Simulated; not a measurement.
Reactions of C4H9GaS, SMILES `C=[C]([GaH2])CSC`.

Calculated with an electronic-structure code (gas phase, PBE0-D4/def2-TZVP geometries, no zero-point term in ΔE). CBS: MP2 limit from def2 TZ/QZ plus the TZ coupled-cluster correction, frozen cores. This one scheme is used for every species, atoms too. For atomizations the MP2-based limit and the directly extrapolated one differ by several kJ/mol either way, and by 10 to 25 for some Ge, Se and Sn compounds, so smaller differences from it don't rank the levels. Functionals use def2-TZVPP. No spin–orbit coupling; open shells (•) take unrestricted orbitals. Spin–orbit coupling would lower the free atoms: a little for C, S; clearly for Ga. For Ga outer-core shells are correlated without core-valence functions, so the limit isn't a true one: a few kJ/mol of doubt a bond, and 10 to 20 or more in all where bonds break to atoms. Scalar relativity is left out up to krypton. Each species was taken in one conformer, which may not be the lowest. Close contacts that the SMILES don't draw, and that count in the energies: S···Ga 2.61 Å in `C=[C]([GaH2])CSC`.

```csv
reaction,ωB97M-V (eV),CCSD(T)/CBS(def2) (eV)
`C=[C]([GaH2])CSC` + CH₃OH → `COCSC` + `C=[CH][GaH2]`,0.57,0.65
`C=[C]([GaH2])CSC` + H₂ → `C=[CH][GaH2]` + `CSC`,-0.24,-0.18
`C=[C]([GaH2])CSC` + CH₃SH → `CSCCS` + `C=[CH][GaH2]`,0.31,0.33
`C=[C]([GaH2])CSC` + H₂O → `C=[C](O)[GaH2]` + `CSC`,0.57,0.72
`C=[C]([GaH2])CSC` + `C[SiH3]` → `C=[C]([GaH2])C[SiH2]C` + CH₃SH,-0.15,-0.11
`C=[C]([GaH2])CSC` → 4 C• + Ga• + 9 H• + S•,56.61,56.53
```

Largest T1 diagnostic: 0.013, for `C=[C](O)[GaH2]`.

Wall times of runs on species here (2 to 17 atoms): PBE0-D4/def2-TZVPP single point (12 runs), 0.05 to 4.5 s each on 2 to 4 threads, plus one NVIDIA H100 GPU for 2 of the runs; PBE0-D4/def2-TZVP vibrational analysis (11 runs), 0.15 s to 3.2 min each on 2 to 4 threads, plus one NVIDIA H100 GPU for one of the runs. They ran on various AMD EPYC, Arm Neoverse and Intel Xeon processors (where recorded). Some hosts and some GPUs were shared, so the times are rough. The program was a development build.
